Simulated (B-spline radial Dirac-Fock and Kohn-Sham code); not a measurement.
## The free berkelium atom: differential elastic cross section for electrons at 2.15 keV

These are calculated numbers from a B-spline atomic structure program; the model is relativistic (Dirac) partial waves in the static field of the Dirac-Fock atom with Furness-McCarthy exchange, without polarisation or absorption potentials.

The run's input, task.json:

```json
{"items": [{
  "Z": 97,
  "q": 0,
  "cfg": [[1, 0, 2], [2, 0, 2], [2, 1, 6], [3, 0, 2], [3, 1, 6], [3, 2, 10], [4, 0, 2], [4, 1, 6], [4, 2, 10], [4, 3, 14], [5, 0, 2], [5, 1, 6], [5, 2, 10], [5, 3, 9], [6, 0, 2], [6, 1, 6], [7, 0, 2]],
  "A": 247,
  "rrms": 5.8153,
  "do": "elastic",
  "energies": [[2150.0, 0]],
  "theta": [5, 10, 15, 20, 25, 30, 35, 40, 45, 50, 55, 60, 65, 70, 75, 80, 85, 90, 95, 100, 105, 110, 115, 120, 125, 130, 135, 140, 145, 150, 155, 160, 165, 170, 175]
}]}
```

Run with: `python xray2_run.py task.json out`

| θ (°) | dσ/dΩ (a₀²/sr) | Sherman function |
| --- | --- | --- |
| 5 | 71.2 | -0.001 |
| 10 | 12.8 | -0.002 |
| 15 | 3.86 | 0.002 |
| 20 | 1.82 | 0.013 |
| 25 | 1.03 | 0.022 |
| 30 | 0.640 | 0.015 |
| 35 | 0.418 | -0.014 |
| 40 | 0.285 | -0.059 |
| 45 | 0.208 | -0.094 |
| 50 | 0.164 | -0.086 |
| 55 | 0.140 | -0.028 |
| 60 | 0.125 | 0.058 |
| 65 | 0.111 | 0.141 |
| 70 | 0.0943 | 0.205 |
| 75 | 0.0734 | 0.240 |
| 80 | 0.0509 | 0.223 |
| 85 | 0.0320 | 0.084 |
| 90 | 0.0226 | -0.261 |
| 95 | 0.0265 | -0.462 |
| 100 | 0.0435 | -0.343 |
| 105 | 0.0689 | -0.197 |
| 110 | 0.0939 | -0.094 |
| 115 | 0.109 | -0.021 |
| 120 | 0.107 | 0.038 |
| 125 | 0.0859 | 0.099 |
| 130 | 0.0520 | 0.182 |
| 135 | 0.0181 | 0.365 |
| 140 | 0.00145 | 0.165 |
| 145 | 0.0186 | -0.446 |
| 150 | 0.0801 | -0.213 |
| 155 | 0.187 | -0.129 |
| 160 | 0.327 | -0.085 |
| 165 | 0.479 | -0.056 |
| 170 | 0.617 | -0.034 |
| 175 | 0.712 | -0.016 |

The total elastic cross section is 9.10 a₀², the first transport cross section 1.41 a₀² and the second, weighted with (3/2) sin²θ, 1.39 a₀². The mean deflection is ⟨1 − cos θ⟩ = 0.155, and 6.6 % of the collisions scatter beyond 90°.

On this grid of angles the cross section has minima near 90°, 140°.
